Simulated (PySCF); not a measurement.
# Correlation energy of Sc⁺ (scandium, charge +1)

[Ar] 3d2, high-spin 3F determinant (an excited configuration). Calculation: PySCF 2.14, in x2c-TZVPPall (6s5p4d2f1g, 64 functions); scalar relativity by spin-free X2C-1e. Frozen: [Ar]; 2 electrons correlated.

With two correlated electrons CCSD is exact within the correlated space (frozen core and kept virtual orbitals).

```csv
level,correlation energy (mhartree)
CCSD,-7.29
```

Diagnostics: T1 = 0.0075, D1 = 0.0106, largest double amplitude 0.043.

Cost of the coupled-cluster step: about 0.9 core-seconds, for 2 correlated electrons.

Iterations:

```
CC2 = 0
CCSD nocc = (np.int64(2), np.int64(0)), nmo = (55, 55)
frozen orbitals [[0, 1, 2, 3, 4, 5, 6, 7, 8], [0, 1, 2, 3, 4, 5, 6, 7, 8]]
max_cycle = 100
direct = 0
conv_tol = 1e-08
conv_tol_normt = 1e-06
diis_space = 8
diis_start_cycle = 0
Init t2, MP2 energy = -0.0049721454475039
Init E_corr(UCCSD) = -0.00497214544751937
cycle = 1  E_corr(UCCSD) = -0.00646736770652166  dE = -0.00149522226  norm(t1,t2) = 0.0175091
cycle = 2  E_corr(UCCSD) = -0.00697033973290017  dE = -0.000502972026  norm(t1,t2) = 0.00766134
cycle = 3  E_corr(UCCSD) = -0.00731161733588024  dE = -0.000341277603  norm(t1,t2) = 0.0036781
cycle = 4  E_corr(UCCSD) = -0.00728906696949304  dE = 2.25503664e-05  norm(t1,t2) = 0.000512233
cycle = 5  E_corr(UCCSD) = -0.00728949573186064  dE = -4.28762368e-07  norm(t1,t2) = 5.45131e-05
cycle = 6  E_corr(UCCSD) = -0.00728950668973811  dE = -1.09578775e-08  norm(t1,t2) = 4.56164e-06
cycle = 7  E_corr(UCCSD) = -0.00728950800308432  dE = -1.31334621e-09  norm(t1,t2) = 8.5539e-07
UCCSD converged
E(UCCSD) = -763.0515244779871  E_corr = -0.007289508003084317
```
